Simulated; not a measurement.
Problem. Charge is removed step by step from the 5p down level of Au+, starting from [Kr] 4d10 4f14 5s2 5p(up 3, down 3) 5d10. Method: scalar-relativistic Kohn-Sham, BLYP, spin-polarised, spherical densities, finite nucleus; Fermi nuclear charge, rms radius 5.4371 fm; computed with a radial shooting solver on a logarithmic mesh with Libxc functionals. At the starting occupation the eigenvalue is -68.288 eV. Estimate the energy to remove one whole electron from this level, the eigenvalue at the end, and how far E(n) bends from a straight line.

Solution. Delta-SCF 75.111 eV; final eigenvalue -82.385 eV; the deviation from the straight line is -1.763 eV at 0.5 electron removed, the largest on the grid computed. Slater's transition state (half an electron removed) gives 75.118 eV. Integrating minus the eigenvalue over the occupation (Janak's theorem) gives 75.191 eV. In this scalar-relativistic scheme the density is built from large components alone, so the theorem holds only approximately. The mean slope of the eigenvalue, de/dn, is 14.1 eV per electron.

Timing: 11 timed runs behind this needed 0.25 to 0.27 s of wall time each (median 0.27 s), on one thread (processor not recorded).
